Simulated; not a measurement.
Geometry optimisation, DFT r2SCAN-D3(BJ), scalar-relativistic, plane waves, PAW.

Input:

```yaml
crystal:
  lattice:
    - [7.67918, 0.0, 0.0]
    - [3.83959, 6.650365, 0.0]
    - [0.0, 0.0, 17.868765]
  atoms:
    - { symbol: H, position: [0.1666667, 0.1666667, 0.0559636] }
    - { symbol: H, position: [0.6666667, 0.1666667, 0.0559636] }
    - { symbol: H, position: [0.1666667, 0.6666667, 0.0559636] }
    - { symbol: H, position: [0.6666667, 0.6666667, 0.0559636] }
    - { symbol: Si, position: [0.1666667, 0.1666667, 0.1399089] }
    - { symbol: Si, position: [0.6666667, 0.1666667, 0.1399089] }
    - { symbol: Si, position: [0.1666667, 0.6666667, 0.1399089] }
    - { symbol: Si, position: [0.6666667, 0.6666667, 0.1399089] }
    - { symbol: Si, position: [-0.1666667, 0.3333333, 0.1837706] }
    - { symbol: Si, position: [0.3333333, 0.3333333, 0.1837706] }
    - { symbol: Si, position: [-0.1666667, 0.8333333, 0.1837706] }
    - { symbol: Si, position: [0.3333333, 0.8333333, 0.1837706] }
    - { symbol: Si, position: [-0.1666667, 0.3333333, 0.3153554] }
    - { symbol: Si, position: [0.3333333, 0.3333333, 0.3153554] }
    - { symbol: Si, position: [-0.1666667, 0.8333333, 0.3153554] }
    - { symbol: Si, position: [0.3333333, 0.8333333, 0.3153554] }
    - { symbol: Si, position: [0.0, 0.0, 0.359217] }
    - { symbol: Si, position: [0.5, 0.0, 0.359217] }
    - { symbol: Si, position: [0.0, 0.5, 0.359217] }
    - { symbol: Si, position: [0.5, 0.5, 0.359217] }
    - { symbol: H, position: [0.0, 0.5, 0.4403642] }
    - { symbol: H, position: [0.5, 0.5, 0.4403642] }
    - { symbol: Ta, position: [-0.0199634, 0.4937085, 0.5556492], spin: 1.0 }
magnetization:
  spin_polarized: true
basis:
  ecutwfc: 500.0
kpoints:
  mp_grid: { grid: [2, 2, 1] }
hamiltonian:
  xc: r2scan
  dispersion: d3bj
  pseudopotentials: { kind: paw, paw: { folder: soft_1 } }
scf:
  occupations: { method: gaussian, width: 0.05 }
  lower_state_search: "off"
relax:
  f_tol: 0.03
  max_steps: 60
  adjacent_minimum: "off"
  constraints: [{ sites: [0, 1, 2, 3, 4, 5, 6, 7] }]
```

Launched with:

```bash
$ dft run input.yaml --threads 4 --pin off --max-ram 10240MiB --backend cpu --events-out ev --progress --plain --runs-dir out
```

Task: Where does it end, and by what steps?

Result: The calculation hadn't finished when its time ran out. Limits of this set-up: coarse k mesh, thin slab, slab without dipole correction. After 6 steps the energy has fallen by 0.916 eV; Ta23 moved furthest, 1.13 Å.

```csv
step,energy less start (eV),largest force component (eV/Å),accepted
0,0.0000,1.904,yes
1,-0.1971,0.757,yes
2,-0.3140,0.479,yes
3,-0.4329,0.531,yes
4,-0.5693,0.494,yes
5,-0.7315,0.510,yes
6,-0.9160,0.827,yes
```

```xyz
23
Lattice="7.6792 0.0000 0.0000 3.8396 6.6504 0.0000 0.0000 0.0000 17.8688" Properties=species:S:1:pos:R:3
H 1.920 1.108 1.000
H 5.759 1.108 1.000
H 3.840 4.434 1.000
H 7.679 4.434 1.000
Si 1.920 1.108 2.500
Si 5.759 1.108 2.500
Si 3.840 4.434 2.500
Si 7.679 4.434 2.500
Si -0.010 2.210 3.235
Si 3.853 2.214 3.264
Si 1.932 5.553 3.244
Si 5.750 5.541 3.263
Si -0.002 2.212 5.596
Si 3.887 2.056 5.623
Si 1.839 5.607 5.609
Si 5.874 5.568 5.626
Si 0.027 -0.035 6.233
Si 3.851 -0.049 6.725
Si 1.983 3.325 6.106
Si 5.745 3.328 6.348
H 2.229 3.362 7.696
H 5.790 3.300 7.869
Ta 1.023 3.448 9.076
```

The run took 18 min on 4 threads of Arm Neoverse V2 (shared host), peak memory 3.8 GiB.
